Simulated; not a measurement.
`N[SiH2]C(O)Cl` + H₂O → `O[SiH2]C(O)Cl` + NH₃  (formal hydrolysis of the Si–N bond)

Program: an electronic-structure code. Geometries: PBE0-D4/def2-TZVP. ΔE: electronic, gas phase. CBS: MP2 limit from def2 TZ/QZ plus the TZ coupled-cluster correction, frozen cores. This one scheme is used for every species. DFT in def2-TZVPP. B3LYP here is the variant with VWN-RPA as its local correlation; programs differ in this. Each species was taken in one conformer, which may not be the lowest.

| level | ΔE (kJ/mol) | difference from CCSD(T)/CBS |
| --- | --- | --- |
| LDA (SPW92) | -24.5 | 11.1 |
| PBE-D4 | -29.6 | 6.0 |
| revPBE-D4 | -27.7 | 7.9 |
| BLYP-D4 | -34.9 | 0.7 |
| r2SCAN-D4 | -36.1 | -0.5 |
| B97M-V | -39.4 | -3.8 |
| B3LYP-D4 | -36.9 | -1.3 |
| r2SCANh-D4 | -36.3 | -0.7 |
| r2SCAN0-D4 | -36.6 | -1.0 |
| BHLYP-D4 | -40.8 | -5.2 |
| CAM-B3LYP-D4 | -38.8 | -3.2 |
| ωB97X-V | -37.4 | -1.8 |
| B2PLYP | -40.2 | -4.6 |
| PBE-QIDH | -35.3 | 0.3 |
| PBE | -32.5 | 3.1 |
| revPBE | -35.6 | 0.0 |
| BLYP | -41.2 | -5.6 |
| r2SCAN | -36.9 | -1.3 |
| PBE0 | -34.4 | 1.2 |
| B3LYP | -41.6 | -6.0 |
| r2SCANh | -37.1 | -1.5 |
| r2SCAN0 | -37.4 | -1.8 |
| BHLYP | -44.3 | -8.7 |
| CAM-B3LYP | -41.3 | -5.7 |
| LC-ωPBE | -35.4 | 0.2 |
| RPA@PBE/def2-TZVPP | -37.8 | -2.2 |
| HF/def2-SVP | -43.4 | -7.8 |
| MP2/def2-SVP | -33.0 | 2.6 |
| CCSD/def2-SVP | -34.7 | 0.9 |
| HF/def2-TZVPP | -52.4 | -16.8 |
| MP2/def2-TZVPP | -35.7 | -0.1 |
| SCS-MP2/def2-TZVPP | -39.6 | -4.0 |
| CCSD/def2-TZVPP | -39.1 | -3.5 |
| CCSD(T)/def2-TZVPP | -36.7 | -1.1 |
| HF/def2-QZVPP | -52.9 | -17.3 |
| MP2/def2-QZVPP | -35.3 | 0.3 |
| SCS-MP2/def2-QZVPP | -39.1 | -3.5 |
| HF/CBS(def2) | -52.9 | -17.3 |
| MP2/CBS(def2) | -34.7 | 0.9 |
| CCSD/CBS(def2) | -38.1 | -2.5 |
| CCSD(T)/CBS | -35.6 | 0 |

Task: What do rigid-rotor, harmonic-oscillator terms from PBE0-D4/def2-TZVP frequencies (298.15 K, 1 bar) make of the CCSD(T)/CBS value? (Estimate.)

Result: the program gave: ΔZPE = +0.9 kJ/mol, ΔH = -34.8 kJ/mol, ΔS = 4 J/(mol·K), ΔG = -36.1 kJ/mol.

Largest T1 diagnostic among the species: 0.012.

Leaving LDA and LC-ωPBE aside and taking each functional with its dispersion term where it has one, the values spread over 13.1 kJ/mol, from BHLYP-D4 to revPBE-D4. LDA lies +8.0 kJ/mol from PBE without D4. In def2-TZVPP, CCSD(T) changes the Hartree–Fock value by +15.7 kJ/mol (the triples alone add +2.5 kJ/mol) and MP2 changes it by +16.6 kJ/mol. The D4 term adds +4.6 kJ/mol with B3LYP and +2.5 kJ/mol with PBE0; it sums over pairs of atoms, weighted by their polarisabilities, and B3LYP, whose exchange is more repulsive, gets the larger term.

CCSD(T)/CBS has its own doubt, a few kJ/mol and more with outer-core shells, so smaller differences from it don't rank the levels.

Wall-clock times of runs on species here (3 to 11 atoms): revPBE-D4/def2-TZVPP single point (4 runs), 0.2 to 2.4 s each on 2 to 4 threads; CAM-B3LYP-D4/def2-TZVPP single point (4 runs), 0.25 to 4.1 s each on 2 to 4 threads; LC-wPBE/def2-TZVPP single point (3 runs), 0.75 to 3 s each on 2 to 4 threads; r2SCANh-D4/def2-TZVPP single point (4 runs), 0.4 to 6.5 s each on 2 to 4 threads; CCSD(T)/def2-QZVPP single point (2 runs), 1.4 to 10 s each on 2 threads; CCSD(T)/def2-TZVPP single point (4 runs), 0.3 s to 3.2 min each on 2 to 4 threads. They ran on various AMD EPYC and Arm Neoverse processors (where recorded). Some hosts were shared, and the program was a development build.
